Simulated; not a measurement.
C₂₄H₈ClCoN₈⁻, that is CoCl tetracyanoporphyrin with one electron more. Total charge -1; doublet. Geometry PBE-D4/def2-SVP, that of the neutral singlet; atoms count from 1.

```
atom    x (Å)    y (Å)    z (Å)
  N1  -4.5573  -3.9190   0.5770
  C2  -3.6596  -3.1682   0.4821
  C3  -2.5603  -2.2578   0.3703
  C4  -1.5677  -2.5314  -0.5784
  C5  -1.6036  -3.6866  -1.4418
  C6  -0.4909  -3.6085  -2.2314
  C7   0.2020  -2.4068  -1.8348
  N8  -0.4460  -1.7559  -0.8023
  C9   1.3907  -1.9784  -2.4378
 C10   1.9365  -2.7712  -3.4977
 N11   2.3857  -3.4247  -4.3636
 C12   2.0647  -0.8076  -2.0702
 C13   3.2820  -0.3692  -2.7083
 C14   3.6287   0.8065  -2.1038
 C15   2.6166   1.0622  -1.1080
 N16   1.6671   0.0587  -1.0696
 C17   2.6245   2.1960  -0.2866
 C18   3.6854   3.1436  -0.4495
 N19   4.5585   3.9179  -0.5794
 C20   1.6432   2.4583   0.6769
 C21   1.6572   3.6347   1.5119
 C22   0.5479   3.5533   2.3059
 C23  -0.1218   2.3292   1.9398
 N24   0.5629   1.6425   0.9551
 C25  -1.3184   1.9086   2.5326
 C26  -1.8993   2.7341   3.5479
 N27  -2.3729   3.4072   4.3853
 C28  -1.9844   0.7299   2.1754
 C29  -3.2248   0.3136   2.7831
 C30  -3.5745  -0.8588   2.1740
 C31  -2.5405  -1.1352   1.2068
 N32  -1.5498  -0.1719   1.2227
 H33  -2.3901  -4.4492  -1.4282
 H34  -0.1513  -4.2917  -3.0176
 H35   3.7902  -0.9081  -3.5155
 H36   4.4881   1.4574  -2.2988
 H37   2.4284   4.4121   1.4786
 H38   0.1963   4.2482   3.0765
 H39  -3.7454   0.8639   3.5747
 H40  -4.4489  -1.4953   2.3490
Co41  -0.0071   0.0072  -0.0094
Cl42  -1.1420   1.1103  -1.4928
```

Single mean-field runs in def2-TZVP are fitted with def2-universal-jkfit.

(1) Estimate the Mulliken populations of the heavy atoms from the PBE0/def2-TZVP orbitals of the program.

(2) Where does the spin sit?

(3) And the Mayer bond orders between heavy atoms (over 0.3, the first 40 of 41)?

## Answers

(1) 
```csv
atom,charge (e),spin (α − β),d electrons
N1,-0.04,0.00,–
C2,-0.27,0.00,–
C3,0.07,0.00,–
C4,0.18,-0.01,–
C5,-0.22,0.00,–
C6,-0.22,0.00,–
C7,0.18,0.00,–
N8,-0.03,-0.01,–
C9,0.07,0.00,–
C10,-0.27,0.00,–
N11,-0.04,0.00,–
C12,0.18,0.00,–
C13,-0.22,0.00,–
C14,-0.22,0.00,–
C15,0.18,0.00,–
N16,-0.03,-0.02,–
C17,0.07,0.00,–
C18,-0.27,0.00,–
N19,-0.04,0.00,–
C20,0.18,0.00,–
C21,-0.22,0.00,–
C22,-0.22,0.00,–
C23,0.18,-0.01,–
N24,-0.03,-0.01,–
C25,0.07,0.00,–
C26,-0.27,0.00,–
N27,-0.04,0.00,–
C28,0.18,-0.01,–
C29,-0.22,0.00,–
C30,-0.22,0.00,–
C31,0.18,-0.01,–
N32,-0.03,0.00,–
Co41,-0.19,0.93,7.68
Cl42,-0.57,0.13,–
```
Mulliken values depend strongly on the basis.

(2) Summed by element: N -0.02, C -0.04, H 0.00, Co 0.93, Cl 0.13, of 1 unpaired in all. Largest on single atoms: Co41 0.93, Cl42 0.13, N16 -0.02.

(3) N8–Co41 0.67 (1.98 Å); N16–Co41 0.67 (1.98 Å); N24–Co41 0.67 (1.98 Å); N32–Co41 0.67 (1.98 Å); Co41–Cl42 0.71 (2.17 Å); N1–C2 3.07 (1.17 Å); C2–C3 0.96 (1.43 Å); C3–C4 1.23 (1.40 Å); C3–C31 1.23 (1.40 Å); C4–C5 1.14 (1.44 Å); C4–N8 1.28 (1.38 Å); C5–C6 1.56 (1.37 Å); C6–C7 1.14 (1.44 Å); C7–N8 1.28 (1.38 Å); C7–C9 1.23 (1.40 Å); C9–C10 0.96 (1.43 Å); C9–C12 1.23 (1.40 Å); C10–N11 3.07 (1.17 Å); C12–C13 1.14 (1.44 Å); C12–N16 1.28 (1.38 Å); C13–C14 1.56 (1.37 Å); C14–C15 1.14 (1.44 Å); C15–N16 1.28 (1.38 Å); C15–C17 1.23 (1.40 Å); C17–C18 0.96 (1.43 Å); C17–C20 1.23 (1.40 Å); C18–N19 3.07 (1.17 Å); C20–C21 1.14 (1.44 Å); C20–N24 1.28 (1.38 Å); C21–C22 1.56 (1.37 Å); C22–C23 1.14 (1.44 Å); C23–N24 1.28 (1.38 Å); C23–C25 1.23 (1.40 Å); C25–C26 0.96 (1.43 Å); C25–C28 1.23 (1.40 Å); C26–N27 3.07 (1.17 Å); C28–C29 1.14 (1.44 Å); C28–N32 1.28 (1.38 Å); C29–C30 1.56 (1.37 Å); C30–C31 1.14 (1.44 Å).
